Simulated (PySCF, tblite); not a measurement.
**Question.** Write Cartesian coordinates for `O=P(N1CCCC1)(C)C` as optimised with GFN2-xTB.

**Answer.** 
```xyz
23
C6H14NOP angstrom
C     -2.4349   -1.2201    0.3305
P     -1.3246   -0.0860   -0.5862
C     -1.4598    1.5215    0.3156
O     -1.6504    0.0377   -2.0086
N      0.1858   -0.7917   -0.3582
C      0.8364   -0.7638    0.9358
C      1.9147    0.3371    0.8532
C      2.0415    0.6437   -0.6490
C      1.2200   -0.4627   -1.3191
H     -2.2457   -1.2370    1.3989
H     -3.4574   -0.8990    0.1443
H     -2.2980   -2.2161   -0.0844
H     -2.5020    1.8287    0.2743
H     -0.8622    2.2604   -0.2139
H     -1.1404    1.4562    1.3508
H      1.3071   -1.7395    1.1029
H      0.1128   -0.5923    1.7318
H      2.8566   -0.0166    1.2701
H      1.6133    1.2238    1.4096
H      3.0760    0.6443   -0.9864
H      1.6043    1.6152   -0.8823
H      0.7655   -0.1637   -2.2623
H      1.8367   -1.3532   -1.4845
```

Orientation and origin are arbitrary. Atoms count from 1 in this order. N5 (nitrogen bonded to 2 C and P) is pyramidal (angles 121.1°, 117.1° and 105.5°, sum 343.7°, 0.36 Å off the plane of its three neighbours). Of the pairs four or more bonds apart, O4···H22 is among the closest relative to their van der Waals radii: 2.44 Å, 90 % of the sum of Bondi's values. The 5-membered ring N5–C6–C7–C8–C9 has internal angles of 103.8° to 106.2°; it is puckered, 0.16 Å rms from its mean plane, widest ring torsion 40°. P2 (phosphoryl phosphorus) is distorted tetrahedral (angles from 102.5° to 113.8°).

Bonds between heavy atoms (Å): C1–P2 1.833, P2–C3 1.848, P2=O4 1.465, P2–N5 1.683, N5–C6 1.449, C6–C7 1.543, C7–C8 1.538, C8–C9 1.532, N5–C9 1.449.

The geometry is computed with GFN2-xTB (gas phase).

Point group: C1 (no symmetry element, even within 0.4 Å). Its GFN2-xTB frequencies are all real (lowest 56 cm⁻¹). The numbers are those of one conformer (C1–P2–N5–C6 -71°, P2–N5–C6–C7 -102°, N5–C6–C7–C8 -14°, C6–C7–C8–C9 -10°, C7–C8–C9–N5 30°). 3 starts were optimised and ended at 0.00, 3.07 and 4.11 kcal/mol (GFN2-xTB); the lowest of these is shown.

Time and hardware: one of the runs behind this, the PBE0/pcSseg-1 NMR shielding run (23 atoms in its input), took 41 s on one thread (processor not recorded).
